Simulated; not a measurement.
Reactions of C2H3AlO, SMILES `C#[C][AlH][OH]`.

Program: an electronic-structure code. Geometries: PBE0-D4/def2-TZVP. ΔE: electronic, gas phase. CBS: MP2 limit from def2 TZ/QZ plus the TZ coupled-cluster correction, frozen cores. This one scheme is used for every species. Double bonds are as drawn, so ΔE can hold a change between cis and trans. For Se outer-core shells are correlated without core-valence functions, which leaves a few kJ/mol of doubt a bond. Scalar relativity is left out up to krypton. One conformer a species, not always the lowest. Close contacts that the SMILES don't draw, and that count in the energies: Al···S 2.63 Å in `C[SiH](S)[AlH][OH]`.

(1) Order these by ΔE at CCSD(T)/CBS, lowest first. (An estimate is asked.)
A. `C#[C][AlH][OH]` + `C[SiH](F)S` → `C[SiH](S)[AlH][OH]` + `C#CF`
B. `C#[C][AlH][OH]` + `F[SiH]([SiH3])S` → `C#[C][AlH2]` + `O[Si](F)([SiH3])S`
C. `C#[C][AlH][OH]` + `N/C=C\F` → `[OH][AlH]/[CH]=C/F` + `C#CN`
D. `C#[C][AlH][OH]` + `C[SeH]` → `C[Se][AlH][OH]` + `C#C`
E. `C#[C][AlH][OH]` → `O=[C]1[CH2][AlH]1`
F. `C#[C][AlH][OH]` + `CO[SiH2]F` → `[OH][AlH][CH2]O[SiH2]F` + `C#C`
G. `C#[C][AlH][OH]` + `C[SiH2]BS` → `C#CSB[SiH2]C` + `[OH][AlH2]`
H. `C#[C][AlH][OH]` + `BN=C` → `C#CBN=C` + `[OH][AlH2]`

Largest T1 diagnostic: 0.021, for `O=[C]1[CH2][AlH]1`.

Answers

(1) D (-54.1 kJ/mol), H (+26.2 kJ/mol), B (+34.4 kJ/mol), C (+49.4 kJ/mol), F (+89.1 kJ/mol), G (+143.8 kJ/mol), E (+261.4 kJ/mol), A (+363.6 kJ/mol).

Wall times of runs on species here (4 to 13 atoms): PBE0-D4/def2-TZVP relaxation (21 runs), 2.4 to 74 s each on 2 to 4 threads, plus one NVIDIA H100 GPU for one of the runs; PBE0-D4/def2-TZVP vibrational analysis (17 runs), 6 s to 4.9 min each on 2 to 4 threads. They ran on various AMD EPYC, Arm Neoverse and Intel Xeon processors (where recorded). Some hosts and some GPUs were shared, and the program was a development build.
